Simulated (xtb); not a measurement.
xtb input (GFN1-xTB):

```bash
xtb mol.xyz --gfn 1 --sp --chrg 0 --uhf 2
```
mol.xyz:
```
8

B     -0.81529244     0.05062749     0.12459122
N      0.70866285    -0.07591415    -0.00727392
H     -1.43644041    -0.13852978    -0.96916970
H     -1.31670471     0.94637580    -0.62650059
H     -1.41064413    -0.19461223     1.10905927
H      1.02090447    -1.06805327     0.19048835
H      1.19861233     0.54212873     0.69906683
H      1.06009472     0.19095240    -0.97498284
```

End of the output:

```
         :::::::::::::::::::::::::::::::::::::::::::::::::::::
         ::                     SUMMARY                     ::
         :::::::::::::::::::::::::::::::::::::::::::::::::::::
         :: total energy              -7.520083377950 Eh    ::
         :: gradient norm              0.079094997384 Eh/a0 ::
         :: HOMO-LUMO gap              0.448359426837 eV    ::
         ::.................................................::
         :: SCC energy                -7.590333056732 Eh    ::
         :: -> electrostatic           0.004871256138 Eh    ::
         :: repulsion energy           0.071626645546 Eh    ::
         :: dispersion energy         -0.001376966764 Eh    ::
         :: halogen bond corr.         0.000000000000 Eh    ::
         :: add. restraining           0.000000000000 Eh    ::
         :: total charge              -0.000000000000 e     ::
         :::::::::::::::::::::::::::::::::::::::::::::::::::::

           -------------------------------------------------
          |                Property Printout                |
           -------------------------------------------------

    * Orbital Energies and Occupations

         #    Occupation            Energy/Eh            Energy/eV
      -------------------------------------------------------------
         1        2.0000           -0.7682169             -20.9042
         2        2.0000           -0.5899686             -16.0539
         3        2.0000           -0.5569057             -15.1542
         4        2.0000           -0.5514953             -15.0070
         5        2.0000           -0.5109191             -13.9028
         6        2.0000           -0.4733106             -12.8794
         7        1.0000           -0.3624432              -9.8626
         8        0.9998           -0.1228993              -3.3443 (HOMO)
         9        0.0002           -0.1064223              -2.8959 (LUMO)
Note: The following floating-point exceptions are signalling: IEEE_DENORMAL
normal termination of xtb
        10                         -0.0726518              -1.9770
        11                         -0.0656048              -1.7852
        12                         -0.0360993              -0.9823
        13                         -0.0332453              -0.9047
        14                          0.0707302               1.9247
        15                          0.0764211               2.0795
        16                          0.1630503               4.4368
        17                          0.1995948               5.4313
        18                          0.2453901               6.6774
        19                          0.3887490              10.5784
        20                          0.5546818              15.0937
      -------------------------------------------------------------
                  HL-Gap            0.0164769 Eh            0.4484 eV
             Fermi-level           -0.2662688 Eh           -7.2455 eV

  Mulliken/CM5 charges         n(s)   n(p)   n(d)
     1B     0.17159 -0.12044   0.879  1.949  0.000
     2N    -0.18512 -0.69487   1.498  3.687  0.000
     3H     0.02255  0.11151   0.977  0.000  0.000
     4H     0.02255  0.11151   0.977  0.000  0.000
     5H    -0.08897  0.02124   1.089  0.000  0.000
     6H     0.01370  0.18576   0.986  0.000  0.000
     7H     0.01370  0.18576   0.986  0.000  0.000
     8H     0.03002  0.19954   0.970  0.000  0.000

Wiberg/Mayer (AO) data.
largest (>0.10) Wiberg bond orders for each atom

 ---------------------------------------------------------------------------
     #   Z sym  total        # sym  WBO       # sym  WBO       # sym  WBO
 ---------------------------------------------------------------------------
     1   5 B    3.219 --     5 H    0.959     2 N    0.909     4 H    0.630
                             3 H    0.630
     2   7 N    3.586 --     1 B    0.909     8 H    0.898     7 H    0.874
                             6 H    0.874
     3   1 H    1.094 --     1 B    0.630     4 H    0.324
     4   1 H    1.094 --     1 B    0.630     3 H    0.324
     5   1 H    1.025 --     1 B    0.959
     6   1 H    1.293 --     2 N    0.874     7 H    0.153     8 H    0.136
     7   1 H    1.293 --     2 N    0.874     6 H    0.153     8 H    0.136
     8   1 H    1.270 --     2 N    0.898     6 H    0.136     7 H    0.136
 ---------------------------------------------------------------------------

Topologies differ in total number of bonds
Writing topology from bond orders to xtbtopo.mol

 dipole moment from electron density (au)
     X       Y       Z
  -0.0678   0.1485  -0.4464  total (Debye):    1.208

           -------------------------------------------------
          | TOTAL ENERGY               -7.520083377950 Eh   |
          | GRADIENT NORM               0.079094997384 Eh/α |
          | HOMO-LUMO GAP               0.448359426837 eV   |
           -------------------------------------------------

------------------------------------------------------------------------
------------------------------------------------------------------------
 total:
 SCF:
```
